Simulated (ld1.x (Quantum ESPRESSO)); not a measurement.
# Pseudopotential generation for astatine: TM, LDA (PZ), scalar-relativistic.

astatine, norm-conserving Troullier–Martins (Kleinman–Bylander form), made with ld1.x (Quantum ESPRESSO) 7.5 (LDA (PZ), scalar-relativistic). Core [Xe] 4f14 5d10, reference 6s2 6p5. Waves: 6s (bound): rc 1.35 bohr; 6p (bound): rc 1.70 bohr. Local part: the p channel. Core correction: Bessel-smoothed model core inside 1.20 bohr.

All-electron outer shells of the reference configuration (LDA (PZ), scalar-relativistic, ld1.x):

```
shell  level (eV)  outermost node (bohr)  outermost maximum (bohr)
   5p     -116.90                   0.46                      0.81
   5d      -39.73                   0.49                      0.97
   6s      -19.66                   0.93                      1.70
   6p       -6.85                   1.07                      2.16
```

Calculated quality:

| Property | Result |
| --- | --- |
| Cutoffs needed | 110 Ry and 200 Ry (the cutoffs (Ry, on a coarse ladder) from which the occupation-weighted sum of valence levels, in a spherical-Bessel basis at the reference potential, stays within 10 and 1 mRy of its value at 400 Ry) |
| Ghost test | ghost state, extra bound levels that the all-electron valence spectrum of the same l lacks: s at -191.5 eV; a true bound ghost makes a file unfit for plane-wave use (spherical-Bessel basis up to 400 Ry, 20 bohr box) |
| Largest excitation error | -303 meV (all-electron minus pseudo) for 6s2 6p1, out of 7 test configurations |

Generation and tests took about 2 s on one core of a shared server CPU.
